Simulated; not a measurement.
A set of 12 reactions (redistribution), with CCSD(T)/CBS values in kJ/mol:

```tsv
reaction	ΔE
`C[N](C)[Zn][O][SiH3]` + `C[SiH2][SiH2]O` → `[CH3][Zn][N](C)C` + `O[SiH2][SiH2]O[SiH3]`	-26.4
`C[CH]([AlH2])[GeH3]` + `[Cl][InH][Cl]` → `[AlH2][InH][Cl]` + `C[CH](Cl)[GeH3]`	121.6
`C[CH2][AlH][SeH]` + SiH₄ → `C[CH2][AlH2]` + `[SiH3][SeH]`	80.0
`CBN[SiH3]` + `[SiH3][SiH2][TeH]` → `[SiH3]BN[SiH3]` + `C[SiH2][TeH]`	25.7
`[CH3][GeH2]/[N]=C\O` + `[AlH2][CH2]CBr` → `[CH3][GeH2][CH2]Br` + `O/C=N/[CH2][AlH2]`	51.0
`[CH3][Sn]([F])([F])[SH]` + `[NH2][Ge][Br]` → `[CH3][Sn]([F])([F])[Br]` + `[NH2][Ge][SH]`	0.0
`CC[BH][SnH3]` + `N[SiH]([SiH3])O[SiH3]` → `CCBO[SiH3]` + `N[SiH]([SiH3])[SnH3]`	-50.2
`C[Si](F)(S)Cl` + `[NH]=[V]([NH2])([Cl])[Cl]` → `C[Si](N)(S)Cl` + `[NH]=[V]([F])([Cl])[Cl]`	46.1
`C[Si](O)(F)Cl` + `C=[CH][AlH][Cl]` → `C=C[Si](C)(O)F` + `[Cl][AlH][Cl]`	-48.5
`FB(Cl)O[SiH3]` + `C[SiH2]C(F)S` → `FB(S)O[SiH3]` + `C[SiH2]C(F)Cl`	32.3
`C=C[O][AlH][SnH3]` + `[OH][GeH2][F]` → `C=C[O][AlH][F]` + `[OH][GeH2][SnH3]`	-106.8
`C[Si](F)(S)Cl` + `[CH3][Al]([SiH3])[SiH3]` → `C[Si](F)([SiH3])S` + `[CH3][Al]([SiH3])[Cl]`	-59.7
```

Program: an electronic-structure code. Geometries: PBE0-D4/def2-TZVP. ΔE: electronic, gas phase. CCSD(T)/CBS adds triple-zeta CCSD(T) − MP2 to the extrapolated MP2 energy (def2 sets, frozen cores). This one scheme is used for every species. Double bonds are as drawn, so ΔE can hold a change between cis and trans. DFT in def2-TZVPP. B3LYP here is the variant with VWN-RPA as its local correlation; programs differ in this. Elements past krypton have def2 core potentials. For Br, Ge, In, Se, Sn, Te, V outer-core shells are correlated without core-valence functions, which leaves a few kJ/mol of doubt a bond. Scalar relativity is left out up to krypton. Each species was taken in one conformer, which may not be the lowest.

Task: Give the mean, mean absolute and largest difference (level minus CCSD(T)/CBS, kJ/mol) for: r2SCAN-D4, B3LYP-D4, ωB97X-V, ωB97M-V, PBE, r2SCAN, PBE0, B3LYP, HF/def2-TZVPP, SCS-MP2/def2-TZVPP, CCSD/def2-TZVPP, CCSD(T)/def2-TZVPP, HF/def2-QZVPP, SCS-MP2/def2-QZVPP. (Best estimate.)

Result: Computed: 
```tsv
level	mean	mean absolute	largest
r2SCAN-D4	-1.1	3.3	-17.4
B3LYP-D4	-2.7	3.8	-14.3
ωB97X-V	-1.1	3.3	-16.2
ωB97M-V	-1.1	3.3	-13.2
PBE	-3.2	7.0	-20.5
r2SCAN	-1.2	3.3	-17.2
PBE0	-1.7	5.3	-15.2
B3LYP	-2.6	3.9	-12.9
HF/def2-TZVPP	1.2	5.1	-13.4
SCS-MP2/def2-TZVPP	1.9	2.4	11.5
CCSD/def2-TZVPP	0.3	2.0	-6.8
CCSD(T)/def2-TZVPP	0.8	1.4	5.0
HF/def2-QZVPP	1.3	5.3	-13.4
SCS-MP2/def2-QZVPP	1.6	2.3	12.2
```

The largest T1 diagnostic in the set is 0.031, for `[NH]=[V]([F])([Cl])[Cl]` (customary mark 0.02).

CCSD(T)/CBS is a level of theory with its own doubt, and the functionals carry their triple-zeta basis error, so these figures describe this set and don't rank the functionals.

Wall times of runs on species here (4 to 15 atoms): PBE0-D4/def2-TZVPP single point (47 runs), 0.45 to 7.5 s each on 2 to 4 threads, plus one NVIDIA H100 GPU for 5 of the runs; wB97X-V/def2-TZVPP single point (47 runs), 1.9 to 24 s each on 2 to 4 threads, plus one NVIDIA H100 GPU for 5 of the runs; MP2/def2-QZVPP single point (41 runs), 3 to 89 s each on 2 to 4 threads, plus one NVIDIA H100 GPU for 4 of the runs; PBE0-D4/def2-TZVP vibrational analysis (33 runs), 9 s to 4 min each on 2 to 4 threads, plus one NVIDIA H100 GPU for 3 of the runs. They ran on various AMD EPYC, Arm Neoverse and Intel Xeon processors (where recorded). Some hosts and some GPUs were shared, and the program was a development build.
